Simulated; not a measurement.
C2H4BBr can be A, `BrC1BC1`, or B, `C=CBBr`.

Calculated with an electronic-structure code (gas phase, PBE0-D4/def2-TZVP geometries, no zero-point term in ΔE). CCSD(T)/CBS is the MP2 limit (def2-TZVPP, def2-QZVPP) plus CCSD(T) − MP2 in def2-TZVPP, frozen cores. Functionals use def2-TZVPP. For Br outer-core shells are correlated without core-valence functions, which leaves a few kJ/mol of doubt a bond. Scalar relativity is left out up to krypton. One conformer a species, not always the lowest.

A:

```xyz
8

Br   -0.8193    0.1432   -2.1479
C     0.0424    0.5988   -0.4870
B    -0.7532    0.0844    0.7059
C     0.5755   -0.5680    0.3434
H     0.6272    1.5036   -0.5781
H    -1.7634    0.1141    1.3186
H     1.4609   -0.3071    0.9210
H     0.6300   -1.5688   -0.0759
```

B:

```xyz
8

C    -0.445   -1.237   -0.105
C     0.396   -0.212   -0.284
B     0.058    1.159    0.301
Br    1.237    2.643    0.064
H    -0.250   -2.230   -0.500
H    -1.369   -1.110    0.451
H     1.312   -0.376   -0.847
H    -0.940    1.363    0.921
```

(1) Which isomer does CCSD(T)/CBS put lower? Give the gap. (Best estimate.)

(2) Give E(B) − E(A) in kcal/mol with CCSD(T)/def2-TZVPP, CCSD/def2-TZVPP, ωB97M-V, PBE0-D4, MP2/def2-TZVPP, HF/def2-TZVPP, LDA (SPW92). (Best estimate.)

(3) Does the order hold for the free energy at 298.15 K (harmonic terms from PBE0-D4)? (Estimate.)

Largest T1 diagnostic: 0.011.

## Answers

(1) Computed: B, by 48.6 kcal/mol.

(2) The calculation gave: CCSD(T)/def2-TZVPP -49.1, CCSD/def2-TZVPP -48.9, ωB97M-V -45.5, PBE0-D4 -44.0, MP2/def2-TZVPP -47.6, HF/def2-TZVPP -53.2, LDA (SPW92) -40.3. None reverses the order clearly.

(3) The calculation gave: Yes: G(B) − G(A) = -47.7 kcal/mol, for one conformer each.

In def2-TZVPP, CCSD(T) changes the Hartree–Fock value by +4.1 kcal/mol (the triples alone add −0.2 kcal/mol) and MP2 changes it by +5.6 kcal/mol. Leaving LDA and LC-ωPBE aside and taking each functional with its dispersion term where it has one, the values, not all of them listed here, spread over 5.1 kcal/mol, from BLYP-D4 to PBE0-D4. LDA lies +4.0 kcal/mol from PBE without D4.

Wall times of runs on species here (8 atoms): BLYP-D4/def2-TZVPP single point (2 runs), 2.4 to 2.6 s each; PBE0-D4/def2-TZVPP single point (2 runs), 3.2 s each; B97M-V/def2-TZVPP single point (2 runs), 9 to 11 s each; MP2/def2-QZVPP single point (2 runs), 23 to 25 s each; PBE0-D4/def2-TZVP relaxation (2 runs), 19 to 47 s each; PBE0-D4/def2-TZVP vibrational analysis (2 runs), 2.2 to 2.4 min each. They ran on 2 threads of Arm Neoverse V2 or Intel Xeon Platinum 8259CL. The hosts were shared with other jobs. The program was a development build.
